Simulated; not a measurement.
Reactions of CH₅B₂ClO, SMILES `BB(Cl)OC`.

Program: an electronic-structure code. Geometries: PBE0-D4/def2-TZVP. ΔE: electronic, gas phase. CCSD(T)/CBS is the MP2 limit (def2-TZVPP, def2-QZVPP) plus CCSD(T) − MP2 in def2-TZVPP, frozen cores. This one scheme is used for every species. Functionals use def2-TZVPP. Each species was taken in one conformer, which may not be the lowest.

| reaction | ωB97M-V (eV) | CCSD(T)/CBS(def2) (eV) |
| --- | --- | --- |
| `BB(Cl)OC` + `C=C(C)O` → `B/C=C(\C)O` + `COBCl` | -0.72 | -0.68 |
| `BB(Cl)OC` + `CO[SiH2]N` → `BN[SiH2]OC` + `COBCl` | -1.63 | -1.61 |
| `BB(Cl)OC` + `C[BH][AlH2]` → `BBCl` + `CO[B](C)[AlH2]` | -0.06 | -0.06 |
| `BB(Cl)OC` + `CC(N)O` → `BNC(C)O` + `COBCl` | -1.85 | -1.82 |
| `BB(Cl)OC` + `N=CO` → `BN=CO` + `COBCl` | -1.36 | -1.31 |
| `BB(Cl)OC` + `FB1CS1` → `BB(F)OC` + `ClB1CS1` | -0.10 | -0.12 |
| `BB(Cl)OC` + trisilane → `COBCl` + `B[SiH2][SiH2][SiH3]` | -0.07 | -0.09 |
| `BB(Cl)OC` + `CN([SiH3])[SiH2]Cl` → `COB([SiH3])Cl` + `BN(C)[SiH2]Cl` | -0.98 | -0.98 |
| `BB(Cl)OC` + `C#CC` → `BCC#C` + `COBCl` | -0.25 | -0.23 |
| `BB(Cl)OC` + `C=C([SiH3])CC` → `BC(=C)CC` + `COB([SiH3])Cl` | -0.31 | -0.34 |

Largest T1 diagnostic: 0.015, for `BN=CO`.

Wall-clock times of runs on species here: CCSD(T)/def2-QZVPP single point (2 runs), 20 s to 9.2 min each. They ran on 2 threads of AMD EPYC 7R13 or Arm Neoverse V2, plus one NVIDIA H100 GPU for one of the runs. Shared hosts and GPUs; development build.
